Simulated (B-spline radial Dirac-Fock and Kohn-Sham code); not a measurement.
Method: Dirac-Fock densities. Computed with a B-spline atomic structure program.

**Question.** This computed X-ray form factor belongs to an atom or ion in its tabulated ground configuration. Which?

```tsv
sin θ/λ (Å⁻¹)	f₀
0.05	61.497
0.15	57.829
0.2	55.073
0.4	43.002
1.1	20.403
1.2	18.948
1.4	16.758
5	4.137
6	3.325
```

**Answer.** Ho⁵⁺, with 62 electrons in [Kr] 4d10 4f9 5s2 5p5. f₀ tends to the number of electrons as s goes to zero, which the first rows give only roughly, and the rate of fall reflects the nuclear charge, 67.

**Question.** This computed X-ray form factor belongs to an atom or ion in its tabulated ground configuration. Which?

| sin θ/λ (Å⁻¹) | f₀ |
| --- | --- |
| 0.06 | 39.964 |
| 0.08 | 39.936 |
| 0.12 | 39.856 |
| 0.3 | 39.114 |
| 0.38 | 38.595 |
| 0.48 | 37.798 |
| 0.96 | 32.334 |
| 1.92 | 20.770 |
| 3.83 | 10.769 |

**Answer.** Fm⁶⁰⁺, with 40 electrons in [Kr] 4d4. f₀ tends to the number of electrons as s goes to zero, which the first rows give only roughly, and the rate of fall reflects the nuclear charge, 100.

**Question.** This computed X-ray form factor belongs to an atom or ion in its tabulated ground configuration. Which?

```csv
sin θ/λ (Å⁻¹),f₀
0.09,65.688
0.12,64.710
0.19,61.602
0.31,54.694
0.51,43.210
0.65,36.779
1.72,15.657
2.2,12.728
4.57,5.038
```

**Answer.** W⁷⁺, with 67 electrons in [Xe] 4f13. f₀ tends to the number of electrons as s goes to zero, which the first rows give only roughly, and the rate of fall reflects the nuclear charge, 74.

**Question.** This computed X-ray form factor belongs to an atom or ion in its tabulated ground configuration. Which?

```tsv
sin θ/λ (Å⁻¹)	f₀
0.07	53.860
0.15	53.361
0.38	50.090
0.56	46.036
0.98	34.597
1.72	19.950
2.07	16.657
3.01	12.029
3.63	9.641
```

**Answer.** Th³⁶⁺, with 54 electrons in [Kr] 4d10 4f8. f₀ tends to the number of electrons as s goes to zero, which the first rows give only roughly, and the rate of fall reflects the nuclear charge, 90.

**Question.** This computed X-ray form factor belongs to an atom or ion in its tabulated ground configuration. Which?

| sin θ/λ (Å⁻¹) | f₀ |
| --- | --- |
| 0.15 | 75.185 |
| 0.25 | 67.792 |
| 0.35 | 60.417 |
| 0.6 | 45.933 |
| 1.2 | 26.920 |
| 2 | 15.919 |
| 3 | 11.089 |
| 3.5 | 9.118 |
| 5 | 5.544 |

**Answer.** At⁴⁺, with 81 electrons in [Xe] 4f14 5d10 6s2 6p1. f₀ tends to the number of electrons as s goes to zero, which the first rows give only roughly, and the rate of fall reflects the nuclear charge, 85.
